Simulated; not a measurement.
trans-Mn(MeOH)2(malonaldehydate)2 (C8H14MnO6). The state is a quartet with charge 0. Geometry r2SCAN-D4/def2-SVP; atoms count from 1.

```xyz
29

Mn    0.052   -0.165   -0.120
O    -2.156   -0.782   -0.149
C    -3.063    0.075   -0.829
H    -2.426   -0.882    0.774
H    -4.049   -0.406   -0.956
H    -2.627    0.269   -1.818
H    -3.188    1.041   -0.310
O     2.242    0.508   -0.053
C     2.905    0.441    1.203
H     2.263    1.415   -0.388
H     3.993    0.593    1.091
H     2.721   -0.567    1.599
H     2.502    1.175    1.923
O     0.165   -0.437   -2.009
C     0.493   -1.520   -2.606
C     0.853   -2.724   -1.988
C     0.880   -2.866   -0.596
O     0.584   -1.962    0.259
H     0.485   -1.474   -3.711
H     1.121   -3.578   -2.613
H     1.179   -3.842   -0.169
O    -0.155    0.068    1.750
C    -0.504    1.152    2.360
C    -0.751    2.386    1.743
C    -0.664    2.565    0.357
O    -0.376    1.642   -0.500
H    -0.594    1.071    3.458
H    -1.022    3.241    2.368
H    -0.862    3.564   -0.071
```

Single mean-field runs in def2-TZVP are fitted with def2-universal-jkfit. The charge 0 quartet is spin-contaminated (final ⟨S²⟩ up to 4.18, 3.75 for a pure state). The name describes the sextet; other states may take another shape. At PBE0-D4/def2-TZVP a sextet of charge 0 lies 1.02 eV below the quartet, each at its own geometry.

**Question.** Estimate the Mulliken populations from the PBE0/def2-TZVP orbitals of the program.

**Answer.** 
| atom | charge (e) | spin (α − β) | d electrons |
| --- | --- | --- | --- |
| Mn1 | 0.69 | 3.53 | 5.33 |
| O2 | -0.41 | 0.01 | – |
| C3 | -0.22 | 0.00 | – |
| H4 | 0.33 | 0.00 | – |
| H5 | 0.13 | 0.00 | – |
| H6 | 0.15 | 0.00 | – |
| H7 | 0.13 | 0.00 | – |
| O8 | -0.41 | 0.01 | – |
| C9 | -0.22 | 0.00 | – |
| H10 | 0.33 | 0.00 | – |
| H11 | 0.13 | 0.00 | – |
| H12 | 0.15 | 0.00 | – |
| H13 | 0.13 | 0.00 | – |
| O14 | -0.37 | -0.02 | – |
| C15 | 0.16 | -0.10 | – |
| C16 | -0.29 | 0.06 | – |
| C17 | 0.16 | -0.10 | – |
| O18 | -0.37 | -0.02 | – |
| H19 | 0.11 | 0.00 | – |
| H20 | 0.12 | 0.00 | – |
| H21 | 0.11 | 0.00 | – |
| O22 | -0.39 | -0.03 | – |
| C23 | 0.06 | -0.23 | – |
| C24 | -0.24 | 0.11 | – |
| C25 | 0.07 | -0.23 | – |
| O26 | -0.39 | -0.03 | – |
| H27 | 0.11 | 0.01 | – |
| H28 | 0.12 | 0.00 | – |
| H29 | 0.11 | 0.01 | – |
Mulliken values depend strongly on the basis.

**Question.** Where does the spin sit?

**Answer.** Summed by element: Mn 3.53, O -0.07, C -0.50, H 0.03, of 3 unpaired in all. Largest on single atoms: Mn1 3.53, C23 -0.23, C25 -0.23.

**Question.** And the Mayer bond orders between heavy atoms (over 0.3)?

**Answer.** Mn1–O14 0.62 (1.91 Å); Mn1–O18 0.62 (1.91 Å); Mn1–O22 0.67 (1.90 Å); Mn1–O26 0.67 (1.90 Å); O2–C3 0.95 (1.42 Å); O8–C9 0.95 (1.42 Å); O14–C15 1.44 (1.28 Å); C15–C16 1.39 (1.40 Å); C16–C17 1.39 (1.40 Å); C17–O18 1.44 (1.28 Å); O22–C23 1.37 (1.29 Å); C23–C24 1.38 (1.40 Å); C24–C25 1.38 (1.40 Å); C25–O26 1.37 (1.29 Å).
